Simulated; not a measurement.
Input (PBE-QIDH/def2-TZVPD):

Input:
```yaml
crystal:
  periodic: [false, false, false]
  atoms:
    - {symbol: Ge, position_ang: [-0.00000000, 0.00000000, -0.00000000]}
    - {symbol: H, position_ang: [-0.88257558, -1.24273075, -0.02355332]}
    - {symbol: H, position_ang: [-0.63495431, 1.38589484, 0.00161732]}
    - {symbol: H, position_ang: [1.51752989, -0.14316410, 0.02193600]}
basis:
  gaussian:
    orbitals: def2-TZVPD
hamiltonian:
  xc: {name: PBE-QIDH}
total_charge: 1
magnetization: {spin_polarized: false}
correlation: {electrons: outside_noble_gas}
```

End of the output:

```
integrals: 0.03 GiB planned
575 factors; integrals over basis functions are off by at most 1.1e-3 eV
mean field: 0.21 GiB planned
mean field evaluation 1: about -56538.8390 eV, gradient 6.6e0 eV
mean field evaluation 2: about -56538.8660 eV, gradient 6.6e0 eV
mean field evaluation 4: about -56539.0050 eV, gradient 9.3e-1 eV
mean field evaluation 8: about -56539.0055 eV, gradient 1.1e-3 eV
mean field -56539.00554440 eV, -2077.7701302423 hartree, gradient 9.1e-7 eV, S^2 0.000000; 0 other end points of the search recorded, 0 dependent functions left out
14 core orbitals not correlated
reference -56539.00555278 eV, -2077.7701305504 hartree; 3, 3 occupied and 64, 64 virtual orbitals, 575 factors
second order -2.89288592 eV of doubles, -0.00000000 eV of singles
Total energy: -56539.96984809 eV, -2077.8055677493 hartree
```
